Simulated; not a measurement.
M(SMe)3 with several metals: gap (eV) at several levels, gas phase, relaxed structures. Core potentials for Ce, Er, Gd, Ho, Nd, Pr, Tb in the def2 sets, no spin–orbit coupling. HOMO and LUMO are taken over both spins. With an open 4f shell the SCF may have ended above the lowest state. A dash marks a value that wasn't run or was left out as unsound. The structures are stationary points that may keep the symmetry of their start.

```csv
species,state,geometry,PBE-D4/def2-SVP,PBE-D4/def2-TZVP,r2SCAN-D4/def2-TZVP,PBE0-D4/def2-TZVP
Ce(SMe)3 (C3H9CeS3),doublet,PBE-D4/def2-SVP,0.53,0.53,1.16,4.56
Pr(SMe)3 (C3H9PrS3),triplet,r2SCAN-D4/def2-SVP,0.58,0.59,–,4.24
Nd(SMe)3 (C3H9NdS3),quartet,PBE-D4/def2-SVP,1.03,1.09,1.72,4.08
Gd(SMe)3 (C3H9GdS3),octet,PBE-D4/def2-SVP,1.60,1.61,2.97,4.31
Tb(SMe)3 (C3H9S3Tb),septet,r2SCAN-D4/def2-SVP,0.78,0.78,1.72,4.39
Ho(SMe)3 (C3H9HoS3),quintet,PBE-D4/def2-SVP,0.74,0.75,–,–
Er(SMe)3 (C3H9ErS3),quartet,PBE-D4/def2-SVP,0.59,0.60,1.71,4.17
```

Estimate the column for PBE0-D4/def2-SVP.

Ce(SMe)3 (C3H9CeS3) 4.48; Nd(SMe)3 (C3H9NdS3) 3.81; Gd(SMe)3 (C3H9GdS3) 4.24; Tb(SMe)3 (C3H9S3Tb) 4.34; Ho(SMe)3 (C3H9HoS3) 4.42; Er(SMe)3 (C3H9ErS3) 4.10.

Over the 5 species that have every level, the mean is 0.91 at PBE-D4/def2-SVP, 0.92 at PBE-D4/def2-TZVP, 1.86 at r2SCAN-D4/def2-TZVP, 4.19 at PBE0-D4/def2-SVP, 4.30 at PBE0-D4/def2-TZVP. Orbital gaps grow with the share of exact exchange and aren't one observable across functionals.

Timing: 40 timed runs behind this (inputs of 16 atoms) needed 9 s to 58 min of wall time each (median 90 s), on 4 threads of various AMD EPYC, Arm Neoverse and Intel Xeon processors. For example: PBE-D4/def2-SVP single point (7 runs), 9 to 91 s each; r2SCAN-D4/def2-SVP relaxation (2 runs), 18 to 58 min each. Each time covers all that its run computed. The hosts were shared, so the times are rough. The program was a development build.
